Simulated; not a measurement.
A nudged elastic band was laid between two geometries of AlH₄NO₂ (8 atoms, charge 0, multiplicity 1).

Level of theory: RKS B3LYP-D4/def2-SVPD.

```yaml
movable_images: 5
climbing_image: yes
spring: 5.0 eV/Å²
optimiser: quadratic models (default)
start_path: through a guess of the saddle point
force_threshold: 0.05 eV/Å
iteration_limit: 60
end_points: relaxed
```

Initial state:

```xyz
8
Properties=species:S:1:pos:R:3
N -0.466 1.384 0.161
Al 0.031 -0.307 -0.018
O 1.599 -0.797 -0.510
O -1.140 -1.504 0.325
H 0.116 2.194 -0.007
H -1.393 1.666 0.453
H 2.348 -0.241 -0.728
H -1.002 -2.451 0.269
```

Final state:

```xyz
8
Properties=species:S:1:pos:R:3
N -0.478 1.237 0.162
Al 0.168 -0.404 -0.062
O 1.774 -0.705 -0.565
O -0.768 -1.810 0.207
H 0.042 2.091 0.005
H -1.420 1.453 0.465
H 2.457 -0.060 -0.753
H -1.683 -1.858 0.484
```

**Question.** Which bonds break or form, and what moves?

**Answer.** No bond is made or broken. The height of N1 over the plane of its neighbours goes from 0.00 to 0.00 Å.

**Question.** Give the energies along the band, and the barrier.

**Answer.** The forces met the threshold. The highest image is number 4 of 0 to 6, 0.118 eV above the first end and 0.056 eV above the last; the last end lies 0.062 eV above the first. A vibrational analysis at the climbing image gives one clearly imaginary mode, 312i cm⁻¹: a first-order saddle point.

```json
{"image": "0", "path coordinate (Å)": "0.00", "energy (eV)": "0.000", "height of N1 over the plane of its neighbours (Å)": "0.00"}
{"image": "1", "path coordinate (Å)": "0.22", "energy (eV)": "0.017", "height of N1 over the plane of its neighbours (Å)": "-0.01"}
{"image": "2", "path coordinate (Å)": "0.44", "energy (eV)": "0.060", "height of N1 over the plane of its neighbours (Å)": "0.00"}
{"image": "3", "path coordinate (Å)": "0.67", "energy (eV)": "0.103", "height of N1 over the plane of its neighbours (Å)": "0.00"}
{"image": "4", "path coordinate (Å)": "0.89", "energy (eV)": "0.118", "height of N1 over the plane of its neighbours (Å)": "0.01"}
{"image": "5", "path coordinate (Å)": "1.21", "energy (eV)": "0.087", "height of N1 over the plane of its neighbours (Å)": "0.01"}
{"image": "6", "path coordinate (Å)": "1.54", "energy (eV)": "0.062", "height of N1 over the plane of its neighbours (Å)": "0.00"}
```

**Question.** What is the geometry of the highest image?

**Answer.** 
```xyz
8
Properties=species:S:1:pos:R:3
N -0.441 1.296 0.189
Al 0.096 -0.366 -0.119
O 1.694 -0.724 -0.618
O -1.001 -1.661 0.004
H 0.127 2.130 0.114
H -1.390 1.537 0.449
H 2.401 -0.098 -0.785
H -1.393 -2.171 0.710
```

**Question.** What are the harmonic wavenumbers there?

**Answer.** 312i, 210, 242, 278, 290, 375, 414, 466, 560, 676, 698, 891, 936, 1557, 3586, 3679, 3955, 4009 cm⁻¹.

Time of the run: 3.2 min on 2 threads of Intel(R) Xeon(R) Platinum 8259CL CPU @ 2.50GHz (Skylake/Cascade Lake), on a shared host, peak memory 0.29 GiB.
